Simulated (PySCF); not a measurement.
CH4Mg (SMILES [CH3][MgH]), singlet, at a GFN2-xTB geometry (such geometries of metal compounds can be far from the true shape).

The PySCF input:
```python
from pyscf import gto, scf, dft
from pyscf.prop import polarizability

mol = gto.Mole()
mol.atom = '''
    Mg   -0.64746467   -0.54736876   -0.11627487
    H    -2.32268912   -0.55849159   -0.29109477
    C     1.02734984    0.69418013    0.16861754
    H     1.52248576    0.60341569    1.13640066
    H     0.59697262    1.70278476    0.12849537
    H     1.80870784    0.65563553   -0.59020801
'''
mol.basis = '6-31+g*'
mol.verbose = 3
mol.build()

mf = dft.RKS(mol)
mf.xc = 'pbe'
mf.kernel()
alpha = mf.Polarizability().polarizability()[2, 2]
print('alpha_zz =', alpha)
```

Question: What nuclear repulsion energy does PySCF with PBE/6-31+G*, polarisability give?

Answer: 39.8185 Eh

Question: Give the polarisability along z at the level PBE/6-31+G*, polarisability.

Answer: 37.8 bohr³

Question: Give the total energy at the level PBE/6-31+G*, polarisability.

Answer: -240.344329 Ha

Question: What Mulliken (on the basis functions themselves) charges in atom order does PBE/6-31+G*, polarisability give?

Answer: Mg1 0.47, H2 -0.07, C3 -1.05, H4 0.22, H5 0.21, H6 0.22

Question: Predict the number of basis functions from PBE/6-31+G*, polarisability.

Answer: 48
